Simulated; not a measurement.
The numbers below are computed, except where a source is named.
Species: Cm11+. Configuration: [Hg] 5f3 6p2. Code: a radial shooting solver on a logarithmic mesh with Libxc functionals. Model: Dirac Kohn-Sham, BLYP, spin-unpolarised, spherical densities, point nucleus; open shells fill j = l - 1/2 first.

Unscreened Slater integrals over Kohn-Sham orbitals (eV). Large and small components are both included. Empty in this configuration: 5f7/2.

\begin{tabular}{lr}
integral & value \\ \hline
F0(5f5/2,5f5/2) & 24.931 \\
F2(5f5/2,5f5/2) & 12.907 \\
F4(5f5/2,5f5/2) & 8.6304 \\
F0(5f5/2,6p1/2) & 20.849 \\
G2(5f5/2,6p1/2) & 6.1795 \\
F0(5f5/2,6s1/2) & 21.761 \\
G3(5f5/2,6s1/2) & 6.2251 \\
F0(5f5/2,5d5/2) & 27.333 \\
F2(5f5/2,5d5/2) & 13.865 \\
F4(5f5/2,5d5/2) & 9.2267 \\
G1(5f5/2,5d5/2) & 17.050 \\
G3(5f5/2,5d5/2) & 10.703 \\
G5(5f5/2,5d5/2) & 7.7024 \\
F0(5f5/2,5f7/2) & 24.758 \\
F2(5f5/2,5f7/2) & 12.822 \\
F4(5f5/2,5f7/2) & 8.5736 \\
G2(5f5/2,5f7/2) & 12.802 \\
G4(5f5/2,5f7/2) & 8.5624 \\
G6(5f5/2,5f7/2) & 6.3645 \\
F0(6p1/2,6p1/2) & 18.776 \\
F0(6p1/2,6s1/2) & 19.345 \\
G1(6p1/2,6s1/2) & 13.457 \\
F0(6p1/2,5d5/2) & 21.995 \\
G3(6p1/2,5d5/2) & 3.1291 \\
F0(6p1/2,5f7/2) & 20.764 \\
G4(6p1/2,5f7/2) & 4.8623 \\
F0(6s1/2,6s1/2) & 19.995 \\
F0(6s1/2,5d5/2) & 23.092 \\
G2(6s1/2,5d5/2) & 4.2875 \\
F0(6s1/2,5f7/2) & 21.663 \\
G3(6s1/2,5f7/2) & 6.3598 \\
F0(5d5/2,5d5/2) & 30.718 \\
F2(5d5/2,5d5/2) & 16.319 \\
F4(5d5/2,5d5/2) & 11.174 \\
F0(5d5/2,5f7/2) & 27.096 \\
F2(5d5/2,5f7/2) & 13.682 \\
F4(5d5/2,5f7/2) & 9.0833 \\
G1(5d5/2,5f7/2) & 16.760 \\
G3(5d5/2,5f7/2) & 10.513 \\
G5(5d5/2,5f7/2) & 7.5656 \\
F0(5f7/2,5f7/2) & 24.590 \\
F2(5f7/2,5f7/2) & 12.743 \\
F4(5f7/2,5f7/2) & 8.5234 \\
F6(5f7/2,5f7/2) & 6.3357 \\
\end{tabular}

Cost: the calculation behind this needed 0.16 s (wall time) on one thread (processor not recorded).
